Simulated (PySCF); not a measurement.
C₂H₁₁Ge₂NOSi.
Cartesian coordinates in Å at the PBE0-D3(BJ)/def2-SVP level; atoms count from 1:
```xyz
18
C2H11Ge2NOSi angstrom
C      2.455    0.845   -0.801
C      1.247   -0.054   -0.779
O      0.352    0.019   -1.609
N      1.158   -0.965    0.230
Si    -0.300   -1.990    0.281
Ge    -2.241   -0.642    0.006
Ge    -1.678    1.653    0.551
H      2.458    1.494    0.089
H      2.419    1.469   -1.701
H      3.385    0.257   -0.794
H      1.895   -0.998    0.925
H     -0.212   -3.056   -0.760
H     -0.225   -2.632    1.630
H     -3.358   -1.137    0.954
H     -2.766   -0.743   -1.435
H     -0.244    1.717    1.117
H     -2.624    2.215    1.632
H     -1.751    2.559   -0.689
```

Level: PBE0/pcSseg-1 in PySCF, non-relativistic, on one gas-phase PBE0-D3(BJ)/def2-SVP geometry that isn't relaxed in the solvent. The solvent is an IEF-PCM continuum (cavity from Bondi-type radii × 1.2). Specific hydrogen bonds and non-electrostatic terms are outside this model. Spin–orbit coupling is left out although an atom past zinc is present.

| run | E − E(gas) (kcal/mol) | HOMO (eV) | HOMO–LUMO gap (eV) | dipole (D) |
| --- | --- | --- | --- | --- |
| gas | 0.00 | -7.49 | 7.27 | 3.52 |
| P | -5.97 | -7.45 | 7.32 | 4.88 |
| Q | -4.33 | -7.45 | 7.31 | 4.45 |

Question: The runs were made in acetone and chloroform. Which run belongs to which solvent?

Answer: P = acetone, Q = chloroform. The dielectric constants are 4.711 (chloroform), 20.49 (acetone), and the energy falls further as ε rises. In this model the ground state sees the solvent through ε alone.

Question: How constant is the ratio of the lowering to (ε − 1)/(2ε + 1)?

Answer: 
| solvent | (ε − 1)/(2ε + 1) | E − E(gas) (kcal/mol) | ratio (kcal/mol) | polarisation term (kcal/mol) |
| --- | --- | --- | --- | --- |
| chloroform | 0.356 | -4.33 | -12.2 | -5.00 |
| acetone | 0.464 | -5.97 | -12.9 | -7.34 |

The ratio changes by +5.8 % in size from chloroform to acetone. The polarisation term is half the interaction of the solute with the induced surface charges.

The run took 2.2 min of wall time on one thread of an Intel Xeon at 2.50 GHz, shared host, and the process peaked at 1.4 GiB of memory. This is the whole shielding run at PBE0/pcSseg-1 in acetone, SCF included.
